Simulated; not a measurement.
The table gives one normalised radial function P(r) = r R(r) of Pu89+ in [He] 2s2 2p1 (r in bohr). All-electron calculation, scalar-relativistic Kohn-Sham, SCAN, spin-polarised, spherical densities, finite nucleus; open shells are filled with parallel spins first (spin-orbit coupling, left out, can overturn this in heavy ions); meta-GGA in the generalised Kohn-Sham scheme; Fermi nuclear charge, rms radius 5.8948 fm. Program: a radial shooting solver on a logarithmic mesh with Libxc functionals.

| r | P |
|---|---|
| 0.001384 | 3.9344 |
| 0.00189 | 4.7140 |
| 0.002603 | 5.5711 |
| 0.003556 | 6.3991 |
| 0.004897 | 7.1292 |
| 0.006744 | 7.5757 |
| 0.009213 | 7.5517 |
| 0.01269 | 6.8941 |
| 0.01733 | 5.6116 |
| 0.02387 | 3.8536 |
| 0.03261 | 2.1448 |
| 0.04491 | 0.8638 |
| 0.06185 | 0.2265 |
| 0.08449 | 0.0348 |
| 0.1164 | 0.0023 |
| 0.159 | 0.0001 |
| 0.2189 | 0.0000 |
| 0.2991 | 0.0000 |
| 0.4118 | 0.0000 |

Which n and l does it have? It may be an empty orbital.

Answer. n = 1, l = 0: the number of nodes gives n - l - 1 = 0, the rise at small r (about r^(l+1), flatter next to the nucleus through relativity) gives l, and the extent must fit the shell. The curve is that of 1s up; the table hardly tells the two spins apart. 1s up: eigenvalue -134402 eV, 0 radial nodes, <r> = 0.0132 bohr, 90 % of the charge inside 0.0245 bohr.

Timing: the run behind this took 0.16 s of wall time on one thread (processor not recorded).
